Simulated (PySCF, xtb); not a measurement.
cyclobutylmethylsilane (C5H12Si), SMILES C1CC(C[SiH3])C1. One conformer was computed; it need not be the lowest.

Harmonic wavenumbers (cm⁻¹) from GFN2-xTB (xtb) at its own minimum, in rising order: 77, 86, 116, 167, 331, 387, 508, 532, 674, 753, 775, 792, 795, 798, 813, 825, 922, 993, 1028, 1036, 1041, 1078, 1155, 1180, 1186, 1216, 1235, 1246, 1256, 1261, 1278, 1344, 1475, 1477, 1484, 1498, 2254, 2255, 2263, 2949, 2956, 2969, 2989, 2997, 3006, 3010, 3013, 3017.

Q: What does PBE-D3(BJ)/def2-SVP in PySCF give at its own minimum? (The exact figures need the calculation; the answer reports its results.)

A: 78, 116, 133, 173, 315, 383, 494, 533, 632, 717, 753, 768, 801, 874, 888, 913, 917, 927, 936, 963, 992, 1036, 1102, 1144, 1150, 1178, 1203, 1211, 1214, 1232, 1246, 1324, 1373, 1397, 1405, 1435, 2152, 2160, 2162, 2958, 2967, 2979, 2984, 2995, 3015, 3041, 3045, 3059. Paired by order, the mean absolute difference is 40 cm⁻¹ and the zero-point energies are 95.1 and 93.6 kcal/mol.
